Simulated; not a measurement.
# Telling isomers of C3HF2NS apart by their spectra

These gas-phase data were calculated for one isomer of C3HF2NS at PBE0-D3(BJ)/def2-SVP (harmonic, unscaled wavenumbers; equilibrium rotational constants with average atomic masses):

```
rotational constants            : 3.373, 2.497, 1.435 GHz
all wavenumbers above 1500 cm⁻¹ : 3251, 1706, 1545
```

Candidates:

(1) `Fc1cnc(F)s1`, a singlet
(2) `Fc1ncsc1F`, a singlet
(3) `Fc1csc(F)n1`, a singlet

Q: Assign the data to one candidate and say why. Where the bands don't settle it, estimate the moments of inertia from typical bond lengths.

A: Candidate (2). The rotational constants decide: (1) would give 5.273, 1.812, 1.349 GHz; (3) would give 4.244, 1.95, 1.336 GHz.

The same quantities for all candidates:

```
     rotational constants (GHz)  wavenumbers above 1500 cm⁻¹  E above the lowest, PBE0-D3(BJ)/def2-SVP (kcal/mol)
(1)         5.273, 1.812, 1.349             3262, 1688, 1658                                                  8.2
(2)         3.373, 2.497, 1.435             3251, 1706, 1545                                                 10.4
(3)          4.244, 1.95, 1.336             3303, 1678, 1636                                                  0.0
```

Programs: an electronic-structure code.

Time and hardware: 6 timed runs behind this (inputs of 8 atoms) took 8.7 to 52 s of wall time each (median 30 s), on 2 threads of Intel Xeon 6975P-C (Granite Rapids). Launch command: `dft run input.yaml --threads 2 --pin off --max-ram 5220MiB --events-out events.jsonl --progress --plain --runs-dir runs`. The hosts were shared, and the program was a development build.
